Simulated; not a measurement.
Consider the ligand exchange at a B–C bond: `B[C@@H](F)[C@H](O)F` + `COC(O)S` → `BSC(O)OC` + `OC(F)CF`.

Gas-phase electronic energies from the program, PBE0-D4/def2-TZVP geometries. CCSD(T)/CBS adds triple-zeta CCSD(T) − MP2 to the extrapolated MP2 energy (def2 sets, frozen cores). DFT in def2-TZVPP. One conformer a species, not always the lowest.

| level | ΔE (kJ/mol) |
| --- | --- |
| PBE-D4 | -129.6 |
| HF/def2-QZVPP | -100.5 |

Task: What does CCSD(T)/CBS give? (An estimate is asked.)

Result: The calculation gave: -118.3 kJ/mol. The listed levels differ from it by -11.3, 17.8 kJ/mol.

Largest T1 diagnostic among the species: 0.014.

In def2-TZVPP, CCSD(T) changes the Hartree–Fock value by −17.8 kJ/mol (the triples alone add −5.6 kJ/mol) and MP2 changes it by −21.6 kJ/mol. From PBE to PBE0 (25 % exact exchange), in def2-TZVPP and without D4, ΔE moves by +5.5 kJ/mol.

CCSD(T)/CBS has its own doubt, a few kJ/mol and more with outer-core shells, so smaller differences from it don't rank the levels.

Wall-clock time of a run on species here: PBE0-D4/def2-TZVP vibrational analysis, 1.9 min. It ran on 2 threads of Arm Neoverse V2. Shared host; development build.
